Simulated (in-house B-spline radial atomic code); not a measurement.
## Db²⁺: [Xe] 4f14 5d10 5f14 6s1 6p6 6d2 7s2 (with a hole in an inner shell)

Method: Dirac-Kohn-Sham B3LYP, spherical fractional occupations, Fermi nucleus of rms radius 5.95995 fm. Calculated with a radial B-spline atomic code at the basis-set limit.

Z_r = [3n² - l(l+1)]/(2<r>); Z_e = n√(-2ε); the last column is Slater's effective charge. Values are occupation-weighted means over j. An effective charge above Z reflects the relativistic contraction of the inner shells.

| shell | electrons | ε (eV) | <r> (bohr) | Z_r | Z_e | Slater |
| --- | --- | --- | --- | --- | --- | --- |
| 1s | 2 | -161290 | 0.01106 | 135.59 | 108.88 | 104.70 |
| 2s | 2 | -31843 | 0.04547 | 131.95 | 96.76 | 100.85 |
| 2p | 6 | -25858 | 0.04404 | 113.53 | 87.19 | 100.85 |
| 3s | 2 | -8404 | 0.1195 | 113.00 | 74.56 | 93.75 |
| 3p | 6 | -6756 | 0.1256 | 99.53 | 66.85 | 93.75 |
| 3d | 10 | -5261.7 | 0.1173 | 89.51 | 59.00 | 83.85 |
| 4s | 2 | -2331.9 | 0.257 | 93.39 | 52.37 | 77.25 |
| 4p | 6 | -1786 | 0.2801 | 82.12 | 45.83 | 77.25 |
| 4d | 10 | -1236 | 0.2928 | 71.73 | 38.12 | 65.85 |
| 4f | 14 | -751.65 | 0.281 | 64.05 | 29.73 | 54.45 |
| 5s | 2 | -581.36 | 0.5169 | 72.54 | 32.68 | 47.35 |
| 5p | 6 | -400.29 | 0.5843 | 62.46 | 27.12 | 47.35 |
| 5d | 10 | -210.37 | 0.6762 | 51.02 | 19.66 | 33.85 |
| 6s | 1 | -107.91 | 1.108 | 48.73 | 16.90 | 15.70 |
| 6p | 6 | -63.64 | 1.368 | 38.74 | 12.98 | 15.70 |
| 5f | 14 | -49.499 | 0.8869 | 35.52 | 9.54 | 22.45 |
| 7s | 2 | -22.988 | 2.684 | 27.39 | 9.10 | 5.00 |
| 6d | 2 | -20.797 | 2.07 | 24.64 | 7.42 | 5.65 |

The least bound orbital is 6d5/2 at -20.15 eV, while the most diffuse is 7s1/2 (<r> = 2.684 bohr against 2.116 bohr): energy order and size order differ. The part-filled 6s shell lies below the filled 7s shell in orbital energy.

Spin-orbit splittings of the orbital energies (j = l + 1/2 above j = l - 1/2 when positive): 2p 7573 eV, 3p 1807 eV, 3d 332.2 eV, 4p 502.2 eV, 4d 86.34 eV, 4f 24.6 eV, 5p 135.6 eV, 5d 19.9 eV, 6p 24.2 eV, 5f 3.448 eV, 6d 1.63 eV.

For the 1s electron the small component carries 17.5 % of the norm, the zero-frequency Breit interaction raises the level by 823.1 eV, self-energy by 616.8 eV, and vacuum polarisation lowers it by 191.2 eV.

Caution: exact exchange at fractional occupations of open shells leaves self-interaction of up to several eV.

The run behind this needed 2 s of wall time on one thread (processor not recorded).
